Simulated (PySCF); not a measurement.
SMILES [OH][Al]([CH]=C)[OH] (C2H5AlO2) (B3LYP/def2-SVP optimised geometry):

```
10

Al    -0.172     0.765     0.000
C     -1.050    -0.957    -0.001
C     -0.368    -2.116    -0.003
H     -2.147    -1.025    -0.001
H     -0.866    -3.095    -0.003
H      0.728    -2.145    -0.004
O      1.533     0.765     0.000
H      2.147     1.502    -0.003
O     -1.130     2.174     0.000
H     -0.860     3.095     0.014
```

Method: PySCF with B3LYP/def2-TZVP.

What are the frontier orbital energies and the dipole moment?

HOMO-2 -8.61 eV, HOMO-1 -8.21 eV, HOMO -7.58 eV, LUMO -0.91 eV, LUMO+1 -0.39 eV; dipole moment 1.75 D.

On the same geometry PBE/def2-TZVP run with PySCF 2.14.0 gives HOMO-2 -7.17 eV, HOMO-1 -7.06 eV, HOMO -6.73 eV, LUMO -1.63 eV, LUMO+1 -0.89 eV; dipole moment 1.67 D.

Meta-Löwdin charges at B3LYP/def2-TZVP: Al1 1.12, C2 -0.40, C3 -0.19, H4 0.12, H5 0.11, H6 0.12, O7 -0.79, H8 0.35, O9 -0.78, H10 0.35.
